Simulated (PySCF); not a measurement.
FGe, SMILES [F][Ge] (connectivity only; charge and spin as stated), charge +1, multiplicity 1. Heavy atoms are numbered as in [F:1][Ge:2].

Geometry: PBE0-D3(BJ)/def2-TZVPD. The multiplicity is an assumed one; other spin states were not compared.

These are M06-2X/def2-TZVPD in PySCF values and carry that method's errors.

ESP charges are fitted to the potential on shells at 1.4 to 2.0 van der Waals radii. Atomic charges (e), one atom of each kind:

```
atom  ESP fit    IAO  meta-Löwdin
----  -------  -----  -----------
F1          …  -0.44        -0.41
Ge2         …   1.44         1.41
```

Problem. What belongs in the gaps? (Estimate from the structure and the level; the computed values follow.)

Solution. 
- F1, ESP fit: -0.18
- Ge2, ESP fit: 1.18
